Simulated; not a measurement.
Input:

Input:
```yaml
crystal:
  periodic: [false, false, false]
  atoms:
    - {symbol: C, position_ang: [-1.18067329, 0.02698159, 0.04303302]}
    - {symbol: C, position_ang: [0.05723746, -0.86542403, 0.01592145]}
    - {symbol: C, position_ang: [1.32814694, -0.49657968, -0.02668445]}
    - {symbol: C, position_ang: [1.87966413, 0.74056543, -0.05924471]}
    - {symbol: N, position_ang: [2.62765018, 1.64952822, -0.09358995]}
    - {symbol: H, position_ang: [-0.88744648, 1.07667558, 0.01237617]}
    - {symbol: H, position_ang: [-1.83631826, -0.17457373, -0.81414948]}
    - {symbol: H, position_ang: [-1.77263223, -0.14047669, 0.95224086]}
    - {symbol: H, position_ang: [-0.20229667, -1.93250421, 0.03743703]}
basis:
  gaussian:
    orbitals: def2-TZVP
hamiltonian:
  xc: b3lyp
  dispersion: d3bj
total_charge: -1
relax: {f_tol: 0.002, max_steps: 150}
```

Problem. What final total energy does it print?

Solution. -209.63717 Eh (B3LYP-D3(BJ)/def2-TZVP). The basis has 179 functions. The run takes very roughly 50 core-seconds.
